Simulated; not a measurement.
The numbers below are computed, except where a source is named.
H I, 1 electrons, occupied as 1s1 (the NIST ground configuration). Code: a radial shooting solver on a logarithmic mesh with Libxc functionals. Model: non-relativistic Kohn-Sham, PBE, spin-polarised, spherical densities, point nucleus; open shells are filled with parallel spins first.

Radial electron density D(r) = 4 pi r^2 rho(r):

```
   r/bohr * D(r) (the largest magnitude, 0.528, reaches the edge; | marks zero)
  0.05453 |*
   0.0586 |*
  0.06348 | *
  0.06822 | *
  0.07391 | *
  0.07942 | *
  0.08604 |  *
  0.09246 |  *
   0.1002 |   *
   0.1076 |   *
   0.1166 |    *
   0.1253 |    *
   0.1357 |     *
   0.1459 |      *
    0.158 |       *
   0.1698 |        *
    0.184 |         *
   0.1977 |          *
   0.2142 |            *
   0.2302 |             *
   0.2493 |               *
   0.2701 |                 *
   0.2903 |                   *
   0.3144 |                     *
   0.3379 |                       *
   0.3661 |                          *
   0.3934 |                             *
   0.4261 |                               *
    0.458 |                                  *
   0.4961 |                                     *
   0.5331 |                                        *
   0.5775 |                                           *
   0.6207 |                                             *
   0.6724 |                                                *
   0.7225 |                                                  *
   0.7827 |                                                   *
   0.8412 |                                                     *
   0.9112 |                                                      *
   0.9792 |                                                      *
    1.061 |                                                      *
     1.14 |                                                     *
    1.235 |                                                   *
    1.338 |                                                 *
    1.438 |                                              *
    1.557 |                                          *
    1.674 |                                       *
    1.813 |                                  *
    1.948 |                              *
    2.111 |                          *
    2.268 |                      *
    2.457 |                  *
    2.641 |              *
    2.861 |           *
    3.074 |        *
     3.33 |      *
    3.579 |    *
    3.877 |  *
    4.166 | *
    4.513 |*
     4.85 |*
    5.254 |*
    5.646 *
    6.117 *
```

D(r) has 1 maximum, at r = 0.979 bohr.

Cost: the run behind this took 0.06 s on one thread (processor not recorded).
